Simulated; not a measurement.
Values are calculated unless marked as measured or tabulated.
Bh4+, configuration [Rn] 5f14 6d3.

Code: a radial shooting solver on a logarithmic mesh with Libxc functionals. Model: scalar-relativistic Kohn-Sham, LDA (Slater exchange, Perdew-Wang correlation), spin-polarised, spherical densities, point nucleus; open shells are filled with parallel spins first (spin-orbit coupling, left out, can overturn this in heavy ions).

Energy parts (hartree):
total: -41545.8328
kinetic: 53599.9118
electron-nucleus: -109385.3319
Hartree: 14845.0843
exchange-correlation: -605.4970

Orbitals (lengths in bohr, moments of r in powers of bohr):
orbital,occ.,eigenvalue (hartree),<1/r>
1s down,1,-6273.542,169.6
1s up,1,-6273.542,169.6
2s up,1,-1250.338,39.92
2s down,1,-1250.335,39.92
2p up,3,-964.4170,29.46
2p down,3,-964.4140,29.46
3s up,1,-331.5340,14.34
3s down,1,-331.5326,14.34
3p up,3,-254.8399,11.50
3p down,3,-254.8384,11.50
3d up,5,-204.6766,10.43
3d down,5,-204.6742,10.43
4s up,1,-93.09166,6.271
4s down,1,-93.08886,6.271
4p up,3,-68.27811,5.188
4p down,3,-68.27538,5.188
4d up,5,-49.17883,4.659
4d down,5,-49.17570,4.659
4f up,7,-30.75131,4.312
4f down,7,-30.74838,4.312
5s up,1,-24.03621,2.948
5s down,1,-24.03012,2.948
5p up,3,-15.88901,2.436
5p down,3,-15.88327,2.436
5d up,5,-9.09862,2.065
5d down,5,-9.09208,2.065
6s up,1,-5.17998,1.290
6s down,1,-5.14901,1.296
6p up,3,-3.15679,0.9920
6p down,3,-3.10126,1.000
5f up,7,-2.88335,1.577
5f down,7,-2.86732,1.583
6d up,3,-1.59790,0.6960
6d down,0,-1.52145,0.6982

The highest occupied level is 6d up at -43.481 eV. Summed over all electrons, <r^2> = 46.91 bohr^2, which gives a Langevin (diamagnetic) susceptibility term of -37.2 x 10^-6 cm^3/mol.

Run time: the calculation behind this took 0.45 s of wall time on one thread (processor not recorded).
